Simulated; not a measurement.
Program: an electronic-structure code. Geometries: PBE0-D4/def2-TZVP. ΔE: electronic, gas phase. CCSD(T)/CBS adds triple-zeta CCSD(T) − MP2 to the extrapolated MP2 energy (def2 sets, frozen cores). This one scheme is used for every species. One conformer a species, not always the lowest.

`B[O][AlH][CH3]` + `[SiH3]N[SiH3]` → `[CH3][AlH][N]([SiH3])[SiH3]` + `BO`  (ligand exchange at the Al–O bond)

`B[O][AlH][CH3]`:

```xyz
10

B     2.337   -0.563   -0.264
O     1.070   -0.499    0.136
Al   -0.541   -0.419    0.643
C    -1.742    0.826   -0.233
H     2.649   -1.330   -1.140
H     3.163    0.147    0.253
H    -0.936   -1.394    1.821
H    -1.242    1.413   -1.007
H    -2.179    1.522    0.490
H    -2.580    0.297   -0.699
```

`[SiH3]N[SiH3]`:

Z-matrix (Å, degrees):
```
Si
N 1 1.726
H 1 1.490 2 112.6
H 1 1.484 2 107.4 3 119.9
H 1 1.489 2 110.9 3 -120.0
Si 2 1.726 1 128.9 3 -109.8
H 2 1.011 1 115.5 3 66.2
H 6 1.490 2 112.6 1 109.8
H 6 1.484 2 107.4 1 -10.1
H 6 1.488 2 110.9 1 -130.1
```

`[CH3][AlH][N]([SiH3])[SiH3]`:

```xyz
15

C     1.556   -1.570    1.343
Al    0.080   -0.302    1.379
N    -0.450    0.419   -0.184
Si    0.379    0.016   -1.654
Si   -1.788    1.516   -0.295
H     1.498   -2.253    0.491
H     1.594   -2.171    2.255
H     2.515   -1.046    1.260
H    -0.686    0.154    2.686
H    -0.041    0.960   -2.726
H     0.071   -1.369   -2.106
H     1.854    0.116   -1.480
H    -1.351    2.870   -0.732
H    -2.797    1.032   -1.278
H    -2.433    1.627    1.040
```

`BO`:

Cartesian coordinates in Å:
```
B 0.025 -0.225 -0.355
O -0.411 0.082 0.883
H -0.429 -1.211 -0.858
H 0.831 0.472 -0.911
H -0.016 0.882 1.241
```

| species | CCSD(T)/CBS(def2) energy (Eh) |
| --- | --- |
| `B[O][AlH][CH3]` | -383.73557 |
| `[SiH3]N[SiH3]` | -637.10515 |
| `[CH3][AlH][N]([SiH3])[SiH3]` | -919.02459 |
| `BO` | -101.80414 |

Question: Work out ΔE.

Answer: ΔE = (-919.02459) + (-101.80414) − (-383.73557) − (-637.10515) = 0.01199 Eh = +7.5 kcal/mol.

Largest T1 diagnostic among the species: 0.014.

In def2-TZVPP, CCSD(T) changes the Hartree–Fock value by −6.6 kcal/mol (the triples alone add −1.2 kcal/mol) and MP2 changes it by −6.7 kcal/mol. The D4 term adds −3.0 kcal/mol with B3LYP and −1.7 kcal/mol with PBE0; it sums over pairs of atoms, weighted by their polarisabilities, and B3LYP, whose exchange is more repulsive, gets the larger term.

B3LYP here is the variant with VWN-RPA as its local correlation; programs differ in this.

Wall-clock times of runs on species here (5 to 15 atoms): PBE0-D4/def2-TZVPP single point (4 runs), 0.65 to 4.3 s each on 2 threads, plus one NVIDIA H100 GPU for one of the runs; CCSD(T)/def2-TZVPP single point (4 runs), 2.5 to 82 s each on 2 threads, plus one NVIDIA H100 GPU for 2 of the runs; PBE0-D4/def2-TZVP relaxation (4 runs), 3.9 s to 1.7 min each on 2 threads, plus one NVIDIA H100 GPU for one of the runs; PBE0-D4/def2-TZVP vibrational analysis (3 runs), 13 s to 2.8 min each on 2 threads. They ran on AMD EPYC 7R13 or Arm Neoverse V1 (where recorded). Some hosts and some GPUs were shared, and the program was a development build.
